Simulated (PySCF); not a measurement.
Constitutional and geometric isomers with formula CH3B3. Gas-phase values, no solvent. One relaxed conformer stands for each flexible species; it need not be the lowest. Strings in code marks are SMILES.

Level of theory: ωB97X-D3(BJ)/def2-TZVP // PBE0-D3(BJ)/def2-TZVP (PySCF 2.14.0). Delta-SCF ions had no search for a lower state. 

```json
[
 {"species": "`B=C=BB`", "HOMO (eV)": "-9.64", "vertical ionisation energy (Delta-SCF) (eV)": "(withheld)"},
 {"species": "`B1B2BC12`", "HOMO (eV)": "-10.30", "vertical ionisation energy (Delta-SCF) (eV)": "10.33"},
 {"species": "`B1B2CB12`", "HOMO (eV)": "(withheld)", "vertical ionisation energy (Delta-SCF) (eV)": "8.93"},
 {"species": "`B=BB=C`", "HOMO (eV)": "-8.44", "vertical ionisation energy (Delta-SCF) (eV)": "8.09"},
 {"species": "`BB1B=C1`", "HOMO (eV)": "-10.47", "vertical ionisation energy (Delta-SCF) (eV)": "10.48"},
 {"species": "`BC1=BB1`", "HOMO (eV)": "-10.35", "vertical ionisation energy (Delta-SCF) (eV)": "10.31"},
 {"species": "`CB1B=B1`", "HOMO (eV)": "-9.40", "vertical ionisation energy (Delta-SCF) (eV)": "(withheld)"}
]
```

What belongs in the gaps?


- `B=C=BB`, vertical ionisation energy (Delta-SCF) (eV): 9.44
- `B1B2CB12`, HOMO (eV): -8.95
- `CB1B=B1`, vertical ionisation energy (Delta-SCF) (eV): 9.35
